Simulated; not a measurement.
Results of a calculation; reference values are marked as such.
Task: Level of theory: non-relativistic Kohn-Sham, LDA (Slater exchange, VWN5 correlation), spin-polarised, spherical densities, point nucleus; open shells are filled with parallel spins first (spin-orbit coupling, left out, can overturn this in heavy ions) (a radial shooting solver on a logarithmic mesh with Libxc functionals). Response by self-consistent Sternheimer equations with the Hartree and adiabatic LDA kernel. For heavy and open-shell atoms this level of theory can miss by tens of per cent. Rank Fr3+, Fr4+, Fr+, Fr, Fr5+, Fr6+, Fr2+ (NIST ground configurations) by static dipole polarisability, largest first.

Result: Fr 477.8, Fr+ 21.30, Fr2+ 15.77, Fr3+ 12.21, Fr4+ 9.751, Fr5+ 8.016, Fr6+ 6.706 bohr^3.

Timing: 7 timed runs behind this took 1.7 to 2.5 s of wall time each (median 1.9 s), on one thread (processor not recorded).
